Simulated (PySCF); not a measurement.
Level of theory: PySCF 2.14.0 with B3LYP-D3(BJ)/def2-TZVP // PBE0-D4/def2-SVP. Gas-phase values, no solvent. B3LYP has the VWN-RPA correlation part, as in Gaussian. Delta-SCF ions had no search for a lower state. 

Reference species (SMILES): `[SiH3]c1c(Cl)ccc2ccccc12` (neutral, multiplicity 1).

The vertical ionisation energy (Delta-SCF) comes out as 8.02 eV and the HOMO comes out as -6.36 eV.

Changed species: `c12cc(ccc1ccc(c2)Cl)[SiH3]`.

**Question.** What does the change do to the vertical ionisation energy (Delta-SCF) and HOMO?

**Answer.** the vertical ionisation energy (Delta-SCF) rises by 0.04 eV, to 8.06 eV; the HOMO decreases by 0.04 eV, to -6.40 eV.
